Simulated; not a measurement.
A set of 12 reactions (hydrolysis), with CCSD(T)/CBS values in kJ/mol:

| reaction | ΔE |
| --- | --- |
| `CO[SiH](C)O[Si](O)(O)O` + H₂O → `O[Si](O)(O)O` + `CO[SiH](C)O` | 23.6 |
| `[OH][GeH]([OH])[O][SiH3]` + H₂O → `[OH][GeH]([OH])[OH]` + `O[SiH3]` | 19.3 |
| `BS/C=C/BC` + H₂O → `CB/C=C/O` + `BS` | 23.8 |
| `[F][InH][F]` + H₂O → `[OH][InH][F]` + H–F | 29.8 |
| `O[SiH](F)N[SiH3]` + H₂O → `O[SiH](O)F` + `N[SiH3]` | -33.0 |
| `[OH][Sn]([F])([F])[F]` + H₂O → `[OH][Sn]([OH])([F])[F]` + H–F | 16.0 |
| `[NH2][SbH][CH2]O` + H₂O → `[NH2][SbH][OH]` + CH₃OH | -45.1 |
| `OC[BH][AlH2]` + H₂O → `O[BH][AlH2]` + CH₃OH | -129.0 |
| `FB(F)Cl` + H₂O → `OB(F)F` + HCl | -52.8 |
| `[SiH3]/N=C\S` + H₂O → `O/C=N/[SiH3]` + H₂S | -22.6 |
| `C=C[Si](N)(F)O[SiH3]` + H₂O → `C=C[Si](N)(O)F` + `O[SiH3]` | 22.0 |
| `C[Si](F)(Cl)Br` + H₂O → `C[Si](O)(F)Cl` + HBr | -17.9 |

Computed with an electronic-structure code on PBE0-D4/def2-TZVP structures; ΔE is electronic, products minus reactants. CBS: MP2 limit from def2 TZ/QZ plus the TZ coupled-cluster correction, frozen cores. This one scheme is used for every species. Double bonds are as drawn, so ΔE can hold a change between cis and trans. Functionals use def2-TZVPP. B3LYP here is the variant with VWN-RPA as its local correlation; programs differ in this. Elements past krypton have def2 core potentials. For Br, Ge, In, Sb, Sn outer-core shells are correlated without core-valence functions, which leaves a few kJ/mol of doubt a bond. Scalar relativity is left out up to krypton. One conformer a species, not always the lowest.

(1) Give the mean, mean absolute and largest difference (level minus CCSD(T)/CBS, kJ/mol) for: PBE-D4, r2SCAN-D4, PBE0-D4, ωB97X-V, ωB97M-V, B2PLYP, PBE, B3LYP, MP2/def2-TZVPP, CCSD(T)/def2-TZVPP, SCS-MP2/def2-QZVPP, HF/CBS(def2), MP2/CBS(def2), CCSD/CBS(def2). (Best estimate.)

The largest T1 diagnostic in the set is 0.017, for `[OH][InH][F]` (customary mark 0.02).

CCSD(T)/CBS is a level of theory with its own doubt, and the functionals carry their triple-zeta basis error, so these figures describe this set and don't rank the functionals.

Results:

(1) The calculation gave: 
```json
{"level": "PBE-D4", "mean": "-1.6", "mean absolute": "4.5", "largest": "-12.6"}
{"level": "r2SCAN-D4", "mean": "-3.9", "mean absolute": "5.9", "largest": "-14.4"}
{"level": "PBE0-D4", "mean": "-1.6", "mean absolute": "3.2", "largest": "-11.3"}
{"level": "ωB97X-V", "mean": "-4.8", "mean absolute": "6.9", "largest": "-16.9"}
{"level": "ωB97M-V", "mean": "-4.2", "mean absolute": "5.8", "largest": "-14.6"}
{"level": "B2PLYP", "mean": "-6.4", "mean absolute": "7.5", "largest": "-12.3"}
{"level": "PBE", "mean": "-5.0", "mean absolute": "7.3", "largest": "-17.6"}
{"level": "B3LYP", "mean": "-8.3", "mean absolute": "10.7", "largest": "-19.8"}
{"level": "MP2/def2-TZVPP", "mean": "-1.8", "mean absolute": "2.8", "largest": "-5.5"}
{"level": "CCSD(T)/def2-TZVPP", "mean": "-3.4", "mean absolute": "3.7", "largest": "-8.3"}
{"level": "SCS-MP2/def2-QZVPP", "mean": "-1.9", "mean absolute": "2.1", "largest": "-6.2"}
{"level": "HF/CBS(def2)", "mean": "-9.4", "mean absolute": "14.2", "largest": "-30.5"}
{"level": "MP2/CBS(def2)", "mean": "1.6", "mean absolute": "2.8", "largest": "9.0"}
{"level": "CCSD/CBS(def2)", "mean": "-1.1", "mean absolute": "1.6", "largest": "-4.5"}
```

Wall-clock times of runs on species here (2 to 19 atoms): PBE-D4/def2-TZVPP single point (34 runs), 0.2 to 15 s each on 2 to 6 threads, plus one NVIDIA H100 GPU for 3 of the runs; r2SCAN-D4/def2-TZVPP single point (34 runs), 0.45 to 18 s each on 2 to 6 threads, plus one NVIDIA H100 GPU for 3 of the runs; wB97X-V/def2-TZVPP single point (34 runs), 0.4 to 14 s each on 2 to 6 threads, plus one NVIDIA H100 GPU for 3 of the runs; CCSD(T)/def2-QZVPP single point (12 runs), 0.75 to 87 s each on 2 to 4 threads, plus one NVIDIA H100 GPU for 3 of the runs; MP2/def2-QZVPP single point (22 runs), 3.4 to 38 s each on 2 to 6 threads, plus one NVIDIA H100 GPU for 4 of the runs; PBE0-D4/def2-TZVP vibrational analysis (26 runs), 0.8 s to 4.1 min each on 2 to 4 threads. They ran on various AMD EPYC, Arm Neoverse and Intel Xeon processors (where recorded). Some hosts and some GPUs were shared, and the program was a development build.
